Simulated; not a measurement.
Values are calculated unless marked as measured or tabulated.
Species: At+. Configuration: [Hg] 6p4.

Level of theory: scalar-relativistic Kohn-Sham, SOGGA, spin-polarised, spherical densities, point nucleus; open shells are filled with parallel spins first (spin-orbit coupling, left out, can overturn this in heavy ions) (a radial shooting solver on a logarithmic mesh with Libxc functionals).

Energy parts (hartree):
| part | energy |
|---|---|
| total | -22860.9661 |
| kinetic | 26134.2769 |
| electron-nucleus | -57281.0766 |
| Hartree | 8690.1369 |
| exchange-correlation | -404.3034 |

Orbitals (lengths in bohr, moments of r in powers of bohr; <r^-3> diverges for s and p1/2; r(90%) holds 90 % of the orbital's charge):
1s up: occ. 1; eigenvalue (hartree) -3525.040; <1/r> 107.4; <r> 0.01528; r(90%) 0.0281
1s down: occ. 1; eigenvalue (hartree) -3525.039; <1/r> 107.4; <r> 0.01528; r(90%) 0.0281
2s up: occ. 1; eigenvalue (hartree) -639.3214; <1/r> 25.24; <r> 0.06429; r(90%) 0.100
2s down: occ. 1; eigenvalue (hartree) -639.3207; <1/r> 25.24; <r> 0.06429; r(90%) 0.100
2p up: occ. 3; eigenvalue (hartree) -543.6649; <1/r> 21.86; <r> 0.05884; <r^-3> 34180; r(90%) 0.0961
2p down: occ. 3; eigenvalue (hartree) -543.6638; <1/r> 21.86; <r> 0.05884; <r^-3> 34180; r(90%) 0.0961
3s up: occ. 1; eigenvalue (hartree) -156.2247; <1/r> 9.343; <r> 0.1659; r(90%) 0.243
3s down: occ. 1; eigenvalue (hartree) -156.2238; <1/r> 9.343; <r> 0.1659; r(90%) 0.243
3p up: occ. 3; eigenvalue (hartree) -129.0981; <1/r> 8.371; <r> 0.1685; <r^-3> 8039; r(90%) 0.252
3p down: occ. 3; eigenvalue (hartree) -129.0971; <1/r> 8.371; <r> 0.1685; <r^-3> 8039; r(90%) 0.252
3d up: occ. 5; eigenvalue (hartree) -102.7354; <1/r> 7.833; <r> 0.1528; <r^-3> 952.3; r(90%) 0.237
3d down: occ. 5; eigenvalue (hartree) -102.7345; <1/r> 7.833; <r> 0.1528; <r^-3> 952.3; r(90%) 0.237
4s up: occ. 1; eigenvalue (hartree) -37.03231; <1/r> 4.042; <r> 0.3633; r(90%) 0.520
4s down: occ. 1; eigenvalue (hartree) -37.03086; <1/r> 4.042; <r> 0.3633; r(90%) 0.520
4p up: occ. 3; eigenvalue (hartree) -28.15126; <1/r> 3.612; <r> 0.3885; <r^-3> 2019; r(90%) 0.562
4p down: occ. 3; eigenvalue (hartree) -28.14970; <1/r> 3.612; <r> 0.3885; <r^-3> 2019; r(90%) 0.562
4d up: occ. 5; eigenvalue (hartree) -18.27820; <1/r> 3.255; <r> 0.4065; <r^-3> 213.6; r(90%) 0.604
4d down: occ. 5; eigenvalue (hartree) -18.27645; <1/r> 3.255; <r> 0.4065; <r^-3> 213.7; r(90%) 0.604
4f up: occ. 7; eigenvalue (hartree) -7.47429; <1/r> 2.883; <r> 0.4178; <r^-3> 44.99; r(90%) 0.657
4f down: occ. 7; eigenvalue (hartree) -7.47236; <1/r> 2.883; <r> 0.4178; <r^-3> 45.00; r(90%) 0.657
5s up: occ. 1; eigenvalue (hartree) -7.18098; <1/r> 1.743; <r> 0.7883; r(90%) 1.12
5s down: occ. 1; eigenvalue (hartree) -7.17692; <1/r> 1.743; <r> 0.7883; r(90%) 1.12
5p up: occ. 3; eigenvalue (hartree) -4.61867; <1/r> 1.499; <r> 0.8951; <r^-3> 410.3; r(90%) 1.28
5p down: occ. 3; eigenvalue (hartree) -4.61452; <1/r> 1.499; <r> 0.8947; <r^-3> 410.5; r(90%) 1.28
5d up: occ. 5; eigenvalue (hartree) -1.78376; <1/r> 1.169; <r> 1.124; <r^-3> 30.88; r(90%) 1.67
5d down: occ. 5; eigenvalue (hartree) -1.77429; <1/r> 1.174; <r> 1.118; <r^-3> 31.12; r(90%) 1.66
6s up: occ. 1; eigenvalue (hartree) -1.04175; <1/r> 0.6692; <r> 1.925; r(90%) 2.77
6s down: occ. 1; eigenvalue (hartree) -0.99751; <1/r> 0.6762; <r> 1.912; r(90%) 2.76
6p up: occ. 3; eigenvalue (hartree) -0.55138; <1/r> 0.5141; <r> 2.461; <r^-3> 45.59; r(90%) 3.60
6p down: occ. 1; eigenvalue (hartree) -0.49997; <1/r> 0.5128; <r> 2.480; <r^-3> 45.80; r(90%) 3.65

The highest occupied level is 6p down at -13.605 eV. Summed over all electrons, <r^2> = 63.72 bohr^2, which gives a Langevin (diamagnetic) susceptibility term of -50.5 x 10^-6 cm^3/mol. Spin moment in Bohr magnetons: 2. For comparison, the ionisation energy in NIST's Atomic Spectra Database is 17.88 eV (semi-empirical). In exact Kohn-Sham theory the highest level is minus the ionisation energy, but local and semilocal functionals leave it too shallow, through self-interaction and a potential that decays too fast; potentials with the right tail come closer.

Time and hardware: the run behind this took 0.38 s of wall time on one thread (processor not recorded).
